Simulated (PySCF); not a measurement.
Calculated NMR parameters of FC1=C[C@@]2(C(F)F)C=C[C@@H]12

| Item | Value |
| --- | --- |
| Formula | C7H5F3 |
| SMILES | FC1=C[C@@]2(C(F)F)C=C[C@@H]12 |
| InChI | InChI=1S/C7H5F3/c8-5-3-7(6(9)10)2-1-4(5)7/h1-4,6H/t4-,7-/m0/s1 |
| Point group of the computed structure | C1 |
| Degrees of unsaturation | 4 |
| Carbon signals | 7 |
| Proton signals | 5 |

Numbering as in the mapped SMILES `[F:1][C:2]1=[CH:3][C@@:4]2([CH:5]([F:6])[F:7])[CH:8]=[CH:9][C@@H:10]12`; H(Xn) means a hydrogen on atom n.

One conformer, non-relativistic Hamiltonian, isolated molecule. σ from GIAO-PBE0/pcSseg-1; coordinates at the GFN2-xTB level; PySCF 2.14.

Scale: 1H (31.72 ppm), 13C (186.93 ppm) vs TMS; 19F (170.95 ppm) vs CFCl3 (reference shieldings calculated alike).

| carbon | δC, type | δH (multiplicity) | HMBC from (2–3 bonds) | span of the C tensor (ppm) |
| --- | --- | --- | --- | --- |
| C2 | 178.7, C | – | H(C9), H(C3), H(C10) | 184 |
| C3 | 115.4, CH | 5.57 (m) | H(C8), H(C5), H(C10) | 159 |
| C4 | 52.3, C | – | H(C9), H(C8), H(C5), H(C3), H(C10) | 59 |
| C5 | 121.3, CH | 6.48 (m) | H(C8), H(C3), H(C10) | 40 |
| C8 | 153.9, CH | 7.04 (m) | H(C9), H(C5), H(C3), H(C10) | 242 |
| C9 | 154.3, CH | 7.13 (m) | H(C8), H(C10) | 250 |
| C10 | 57.4, CH | 4.01 (m) | H(C9), H(C8), H(C5), H(C3) | 38 |

Other nuclei:
```csv
atoms,nucleus,environment,δ (ppm),σ (ppm)
F1,19F,vinylic fluorine,-83.0,253.9
F7,19F,fluorine of a CF2 group,-138.4,309.3
F6,19F,fluorine of a CF2 group,-144.4,315.4
```

- Carbon types of the structure: 2 × C, 5 × CH, which accounts for all hydrogens.
- δC 178.7: fully substituted alkene carbon.
- δC 154.3, 153.9, 115.4: alkene CH; the olefinic region.
- δC 121.3: sp3 CH bonded to 2 F; 2 electronegative neighbours deshield it.
- δH 7.13, 7.04, 5.57: hydrogen on an alkene CH; a vinylic proton, deshielded by the sp2 carbon and the C=C anisotropy.
- δH 6.48: hydrogen on an sp3 CH bonded to 2 F; its carbon carries F, which withdraws density.

Splittings by 19F in the carbon and heteronuclear signals aren't shown, as no couplings were computed. Shifts are as computed. Against solution values, carbons near 30 ppm lie about +3 ppm off and those near 130 ppm about +5 ppm (rms about the fit 2.1 ppm; single classes can miss by 10 ppm). Of 1328 compounds with measured shifts, 309 miss one by over three times the rms of a fit or turn the order of signals round; such compounds aren't used in these exercises. Signals without a measured value on file couldn't be tested in this way; 1H shifts scatter by 0.2 ppm about their fit, and single ones miss by 0.5 ppm. Unscaled 19F shifts against computed CFCl3 carry errors that often reach 10 to 50 ppm. Multiplicities follow the n + 1 count of equivalent neighbours, as no J values were calculated; m marks all less simple cases, F and P coupling included.

The PBE0/pcSseg-1 NMR shielding run behind this (15 atoms in its input) took 35 s (wall time) on one thread of Arm Neoverse V2, with a peak memory of 0.86 GiB. The host was shared, so the time is rough.
